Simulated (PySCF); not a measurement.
Species: Ag(CO)(SH), CHAgOS (singlet state).
Bonds: Ag1–C2, Ag1–S4, C2–O3. Hydrogens: H5 on S4.

Computed by this run: PySCF 2.14.0, PBE0-D3(BJ)/def2-SVP geometry optimisation, gas phase, def2 core potentials past Kr; density fitting, grid level 1; the optimiser is geomeTRIC in internal coordinates, started from a GFN2-xTB structure with every atom displaced at random (about 0.03 Å).

Step 0: E = -17921.9062 eV
```
atom  x, y, z in Å  |  force x, y, z in eV/Å
Ag1     0.6782    0.2225   -0.0304    0.100   0.149  -0.612
C2      0.3444    0.2046    1.9163   -2.021  -1.059   1.804
O3     -0.4250   -0.1433    2.6976    1.783   0.904  -1.209
S4      0.4018    0.0798   -2.3265   -1.539  -0.695  -0.092
H5     -0.9245   -0.4741   -2.3191    1.677   0.701   0.109
```

Step 1: E = -17922.0792 eV
```
atom  x, y, z in Å  |  force x, y, z in eV/Å
Ag1     0.6257    0.2113   -0.0660    0.067   0.096  -0.180
C2      0.3158    0.1736    1.9252   -0.649  -0.362   0.211
O3     -0.3892   -0.1154    2.7636    0.502   0.261  -0.028
S4      0.3801    0.0702   -2.3632    0.301   0.096  -0.046
H5     -0.8576   -0.4501   -2.3217   -0.220  -0.090   0.043
```

Question: Estimate the geometry and energy of step 2. (The exact step hangs on the optimiser's Hessian estimate; all steps are aligned on step 1, rigid shifts and turns removed.)

Answer: E = -17922.1238 eV, largest force 0.491 eV/Å
```
atom  x, y, z in Å  |  force x, y, z in eV/Å
Ag1     0.5843    0.2038   -0.0837    0.027   0.035   0.026
C2      0.2862    0.1485    1.9307   -0.160  -0.112  -0.450
O3     -0.3494   -0.0907    2.8296    0.081   0.066   0.427
S4      0.3952    0.0737   -2.3860    0.319   0.122  -0.013
H5     -0.8415   -0.4457   -2.3527   -0.266  -0.111   0.012
```

The energy changes by -0.0446 eV. The first-order estimate −F·Δx gives -0.0544 eV and the mean of the old and new forces, exact on a quadratic surface, -0.0455 eV. The step makes an angle of 62° with the force vector and moves no atom by more than 0.081 Å.

What follows is the cost of the whole optimisation. Hardware: one thread, AMD EPYC 9R45 (x86_64), no GPU, on a shared host. Cost: 14 s, 0.34 GiB resident at most.
